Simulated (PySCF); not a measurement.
fluoroethane (C2H5F), singlet, geometry from GFN2-xTB; DF-MP2/cc-pVDZ in PySCF.

This input is right and runs as meant.

The PySCF input:
```python
from pyscf import gto, scf, mp

mol = gto.Mole()
mol.atom = '''
    C     1.18325814   -0.13796131    0.24648397
    C    -0.31033671   -0.40122730    0.21979882
    F    -0.95478815    0.57674592   -0.50155248
    H     1.67852231   -0.91696751    0.81868285
    H     1.58089564   -0.13113502   -0.76533022
    H     1.38589035    0.82600385    0.70652908
    H    -0.74383273   -0.38101401    1.22513397
    H    -0.54591072   -1.35246895   -0.26874016
'''
mol.basis = 'cc-pvdz'
mol.verbose = 4
mol.build()

mf = scf.RHF(mol)
mf = mf.density_fit(auxbasis='def2-universal-jkfit')
mf.kernel()

pt = mp.MP2(mf, frozen=3)
pt.kernel()
print('E(MP2) = %.10f' % pt.e_tot)
```

It converges to -178.56430 Eh.

Edit:
```diff
-pt = mp.MP2(mf, frozen=3)
+pt = mp.MP2(mf)
 pt.kernel()
+pt.frozen = 3
 print('E(MP2) = %.10f' % pt.e_tot)
```

### Question
What does the program do after this edit?

### Answer
frozen was set behind kernel(). The run ends without an error, but with the wrong result: -178.57179 Eh against -178.56430 Eh for the correct input (-4.70 kcal/mol). Signs: MP2 correlation energy -0.4821 Eh in place of -0.4746 Eh.

Edit:
```diff
 pt.kernel()
-print('E(MP2) = %.10f' % pt.e_tot)
+print('E(MP2) = %.10f' % pt.e_corr)
```

### Question
Predict the outcome of the edited job.

### Answer
pt.e_corr was printed as the total energy. The run ends without an error and prints the correlation energy, -0.47458 Eh, under the name of the total, which is -178.56430 Eh.

Edit:
```diff
-pt = mp.MP2(mf, frozen=3)
+pt = mf.MP2(frozen=3)
 pt.kernel()
```

### Question
What does the program do after this edit?

### Answer
frozen was passed through mf.MP2(...) on a density-fitted mean field, where PySCF 2.14.0 silently drops it, so all electrons are correlated. The run ends without an error, but with the wrong result: -178.57179 Eh against -178.56430 Eh for the correct input (-4.70 kcal/mol). Signs: MP2 correlation energy -0.4821 Eh in place of -0.4746 Eh.

Edit:
```diff
-pt = mp.MP2(mf, frozen=3)
+pt = mp.MP2(mf)
 pt.kernel()
```

### Question
Predict the outcome of the edited job.

### Answer
frozen was left out, so core electrons are correlated in a valence basis. The run ends without an error, but with the wrong result: -178.57179 Eh against -178.56430 Eh for the correct input (-4.70 kcal/mol). Signs: MP2 correlation energy -0.4821 Eh in place of -0.4746 Eh.
